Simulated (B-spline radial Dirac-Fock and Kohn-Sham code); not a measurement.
**Core and valence levels of Fm⁴⁵⁺**

System: fermium as Fm⁴⁵⁺, 1s2 2s2 2p6 3s2 3p6 3d10 4s2 4p6 4d10 4f9; nuclear rms radius 5.8852 fm (A = 257).

Input file task.json (cfg lists n, l and occupation; rrms is the nuclear radius in fm):

```json
{"items": [{
  "Z": 100,
  "q": 45,
  "cfg": [[1, 0, 2], [2, 0, 2], [2, 1, 6], [3, 0, 2], [3, 1, 6], [3, 2, 10], [4, 0, 2], [4, 1, 6], [4, 2, 10], [4, 3, 9]],
  "A": 257,
  "rrms": 5.8852,
  "do": ["binding"]
}]}
```

Command: `python xray_run.py task.json out`

Calculated with a radial atomic solver, using Dirac-Fock (average of configuration) total-energy differences with a finite nucleus, the Breit interaction including its frequency dependence, and self-energy and vacuum-polarisation corrections. Correlation and solid-state effects are left out. Energies are counted from the vacuum level.

All terms are in eV, carry their sign (relaxation lowers the binding energy) and add up to the binding energy; ⟨r⟩ is the mean radius of the orbital in the initial state.

| subshell | −ε (Koopmans) | relaxation | Breit | self-energy | vacuum polarisation | binding energy | ⟨r⟩ (bohr) |
| --- | --- | --- | --- | --- | --- | --- | --- |
| K (1s) | 144919.4 | -87.32 | -644.80 | -484.01 | 137.69 | 143841.0 | 0.012 |
| L1 (2s) | 29673.0 | -42.85 | -84.77 | -84.25 | 23.48 | 29484.6 | 0.049 |
| L2 (2p1/2) | 28742.2 | -49.17 | -140.14 | -11.38 | 3.80 | 28545.3 | 0.040 |
| L3 (2p3/2) | 22885.9 | -41.43 | -69.86 | -7.99 | -0.63 | 22766.0 | 0.051 |
| M1 (3s) | 9121.3 | -16.93 | -18.32 | -20.02 | 5.64 | 9071.7 | 0.129 |
| M2 (3p1/2) | 8697.4 | -18.51 | -30.07 | -3.33 | 1.03 | 8646.5 | 0.120 |
| M3 (3p3/2) | 7294.9 | -15.03 | -14.42 | -2.31 | -0.19 | 7263.0 | 0.140 |
| M4 (3d3/2) | 6645.5 | -18.34 | -13.33 | 1.04 | -0.21 | 6614.6 | 0.120 |
| M5 (3d5/2) | 6377.3 | -17.20 | -9.15 | 0.39 | -0.19 | 6351.1 | 0.126 |
| N1 (4s) | 3696.8 | -3.45 | -5.37 | -5.91 | 1.67 | 3683.7 | 0.272 |
| N2 (4p1/2) | 3499.3 | -3.69 | -8.54 | -0.96 | 0.31 | 3486.5 | 0.268 |
| N3 (4p3/2) | 3086.1 | -2.68 | -3.90 | -0.68 | -0.06 | 3078.8 | 0.301 |
| N4 (4d3/2) | 2777.2 | -3.07 | -3.36 | 0.27 | -0.06 | 2771.0 | 0.292 |
| N5 (4d5/2) | 2700.6 | -2.75 | -2.20 | 0.09 | -0.05 | 2695.7 | 0.301 |
| N6,7 (4f) | 2307.1 | -3.46 | -0.80 | 0.22 | -0.04 | 2303.0 | 0.280 |

For the deepest level, K (1s), the Breit terms make up -0.448 % of the binding energy, QED -0.241 % and orbital relaxation -0.061 %.

Spin-orbit splittings: 2p 5779.3 eV, 3p 1383.5 eV, 3d 263.5 eV, 4p 407.7 eV, 4d 75.24 eV.

Going to the tabulated ground configuration of the next ion removes an electron from N6,7 (4f), computed at 2303.0 eV. NIST lists 2210 ± 110 eV as the ionisation energy of this species (theoretical), -93.00 eV from the computed value, within the stated uncertainty.
